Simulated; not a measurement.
Reaction (redistribution): `C=C[SiH2]I` + `[NH2][Hf]([OH])([OH])[F]` → `C=C[SiH2]N` + `[OH][Hf]([OH])([F])[I]`

Isolated molecules relaxed with PBE0-D4/def2-TZVP; ΔE leaves out vibrations. CCSD(T)/CBS is the MP2 limit (def2-TZVPP, def2-QZVPP) plus CCSD(T) − MP2 in def2-TZVPP, frozen cores. Elements past krypton have def2 core potentials. For Hf, I outer-core shells are correlated without core-valence functions, which leaves a few kJ/mol of doubt a bond. Each species was taken in one conformer, which may not be the lowest.

```
                   species  CCSD(T)/CBS(def2) energy (Eh)
              `C=C[SiH2]I`                     -665.64962
`[NH2][Hf]([OH])([OH])[F]`                     -355.41029
              `C=C[SiH2]N`                     -424.10479
  `[OH][Hf]([OH])([F])[I]`                     -596.97513
```

Question: Work out ΔE.

Answer: ΔE = (-424.10479) + (-596.97513) − (-665.64962) − (-355.41029) = -0.02001 Eh = -12.6 kcal/mol.

Largest T1 diagnostic among the species: 0.015.

From PBE to PBE0 (25 % exact exchange), in def2-TZVPP and without D4, ΔE moves by −1.5 kcal/mol. In def2-TZVPP, CCSD(T) changes the Hartree–Fock value by +2.9 kcal/mol (the triples alone add +0.0 kcal/mol) and MP2 changes it by +2.7 kcal/mol.

Wall-clock times of runs on species here (7 to 11 atoms): PBE0-D4/def2-TZVPP single point (4 runs), 1.6 to 6.5 s each; PBE0-D4/def2-TZVP vibrational analysis (3 runs), 60 s to 5.3 min each. They ran on 2 to 4 threads of various AMD EPYC, Arm Neoverse and Intel Xeon processors (where recorded). Some hosts were shared, and the program was a development build.
